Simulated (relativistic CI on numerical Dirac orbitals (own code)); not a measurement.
# Calculated levels, Fr³⁹⁺

Method of calculation: Dirac-Coulomb-Breit CI, separate exchange-only KLI orbitals for each configuration, a model potential for QED, unscaled Slater integrals (own radial code, finite nucleus).

Configurations in the expansion (outside the closed core [Ar] 3d10): 4s²4p⁶4d¹⁰4f², 4s²4p⁶4d⁹4f³, 4s²4p⁶4d¹⁰4f5s, 4s²4p⁵4d¹⁰4f³, 4s²4p⁶4d¹⁰4f5p, 4s²4p⁶4d¹⁰5s², 4s4p⁶4d¹⁰4f³, 4s²4p⁶4d¹⁰5s5p, 4s²4p⁶4d¹⁰4f5d, 4s²4p⁶4d⁹4f²5s, 4s²4p⁶4d¹⁰5p², 4s²4p⁶4d¹⁰5s5d, 4s²4p⁶4d¹⁰4f5f, 4s²4p⁶4d⁹4f²5p, 4s²4p⁶4d¹⁰5p5d, 4s²4p⁶4d¹⁰4f5g, 4s²4p⁶4d¹⁰4f6s, 4s²4p⁶4d¹⁰5d², 4s²4p⁶4d¹⁰4f6p, 4s²4p⁵4d¹⁰4f²5s, 4s²4p⁶4d¹⁰4f6d, 4s²4p⁶4d¹⁰4f6g, 4s²4p⁶4d¹⁰4f7s, 4s4p⁶4d¹⁰4f5s², 4s4p⁶4d¹⁰4f5p². Double excitations out of closed p, d and f shells are left out; levels of such configurations are missing from the list, as are those of other unlisted configurations, and high levels can miss mixing partners.

The lowest level is 4s²4p⁶4d¹⁰4f² ³H4, with 82 % of that term; Hund's rules for 4s²4p⁶4d¹⁰4f² give ³H with J = 4, in agreement.

| No. | Configuration | Term | J | E (eV) | % | Next component (%) | Landé g |
| --- | --- | --- | --- | --- | --- | --- | --- |
| 1 | 4s²4p⁶4d¹⁰4f² | ³H | 4 | 0.000 | 82 | 16 ¹G | 0.833 |
| 2 | 4s²4p⁶4d¹⁰4f² | ³F | 2 | 3.891 | 76 | 22 ¹D | 0.753 |
| 3 | 4s²4p⁶4d¹⁰4f² | ³H | 5 | 9.953 | 100 |  | 1.028 |
| 4 | 4s²4p⁶4d¹⁰4f² | ¹G | 4 | 12.130 | 45 | 40 ³F | 1.066 |
| 5 | 4s²4p⁶4d¹⁰4f² | ³F | 3 | 12.348 | 100 |  | 1.078 |
| 6 | 4s²4p⁶4d¹⁰4f² | ³P | 0 | 14.624 | 82 | 18 ¹S |  |
| 7 | 4s²4p⁶4d¹⁰4f² | ³H | 6 | 16.250 | 66 | 34 ¹I | 1.104 |
| 8 | 4s²4p⁶4d¹⁰4f² | ³P | 2 | 18.028 | 45 | 36 ¹D | 1.156 |
| 9 | 4s²4p⁶4d¹⁰4f² | ³P | 1 | 20.965 | 100 |  | 1.496 |
| 10 | 4s²4p⁶4d¹⁰4f² | ³F | 4 | 23.051 | 58 | 39 ¹G | 1.135 |
| 11 | 4s²4p⁶4d¹⁰4f² | ¹I | 6 | 24.112 | 66 | 34 ³H | 1.052 |
| 12 | 4s²4p⁶4d¹⁰4f² | ³P | 2 | 29.518 | 53 | 42 ¹D | 1.242 |
| 13 | 4s²4p⁶4d¹⁰4f² | ¹S | 0 | 42.035 | 82 | 18 ³P |  |
| 14 | 4d⁹4f³(4I°) | ⁵H° | 4 | 262.186 | 33 | 19 ³G° | 0.926 |
| 15 | 4d⁹4f³(4I°) | ⁵H° | 3 | 262.238 | 43 | 29 ⁵G° | 0.721 |
| 16 | 4d⁹4f³(4I°) | ⁵G° | 2 | 263.205 | 81 | 17 ³F° | 0.397 |
| 17 | 4d⁹4f³(4I°) | ⁵I° | 5 | 264.797 | 26 | 20 ³H° | 0.949 |
| 18 | 4d⁹4f³(2D°) | ³D° | 2 | 266.873 | 25 | 22 ⁵F° | 1.167 |
| 19 | 4d⁹4f³(4I°) | ⁵K° | 6 | 267.312 | 26 | 20 ³I° | 0.944 |
| 20 | 4d⁹4f³(4I°) | ³L° | 7 | 267.372 | 36 | 26 ⁵L° | 0.941 |
| 21 | 4d⁹4f³(4F°) | ⁵D° | 1 | 268.136 | 34 | 20 ³P° | 1.149 |
| 22 | 4d⁹4f³(2D°) | ³F° | 4 | 270.355 | 22 | 19 ³G° | 1.080 |
| 23 | 4d⁹4f³(4I°) | ⁵H° | 5 | 270.896 | 38 | 23 ⁵G° | 1.085 |
| 24 | 4d⁹4f³(4F°) | ⁵F° | 3 | 271.506 | 27 | 20 ⁵G° | 1.121 |
| 25 | 4d⁹4f³(4G°) | ⁵D° | 0 | 271.826 | 75 | 23 ³P° |  |
| 26 | 4d⁹4f³(4I°) | ⁵G° | 4 | 272.645 | 32 | 14 ³H° | 1.097 |
| 27 | 4d⁹4f³(4I°) | ⁵H° | 6 | 273.002 | 40 | 31 ⁵I° | 1.117 |
| 28 | 4d⁹4f³(4I°) | ⁵G° | 3 | 273.154 | 40 | 19 ³G° | 1.012 |
| 29 | 4d⁹4f³(2K°) | ³H° | 4 | 273.419 | 34 | 15 ⁵G° | 1.035 |
| 30 | 4d⁹4f³(4S°) | ⁵D° | 3 | 273.716 | 28 | 18 ³D° | 1.165 |

Energies count from the lowest computed level; ° marks odd parity. Percentages are summed over parent terms; the parents shown are those of the largest component, closed shells are left out there.

The mean weight of the leading LS term, summed over parents, in these 30 levels is 53 %, and that of the leading jj configuration (from the same eigenvectors) 86 %, so jj coupling describes them better and the LS labels are nominal.

At this charge energies of transitions that change n are usually good to better than 1 %, and those within a shell (Δn = 0) to a few per cent. Terms inside the open d or f shell come out 10 to 20 % too wide with unscaled integrals.

LS names give the leading component of a level, which can be under half, so a name can repeat, a term be missing and a line seem to break the LS rules.

The calculation behind this needed 2.6 s of wall time on one thread of Intel Xeon 6975P-C (Granite Rapids). The host was shared with other jobs, which can slow a run.
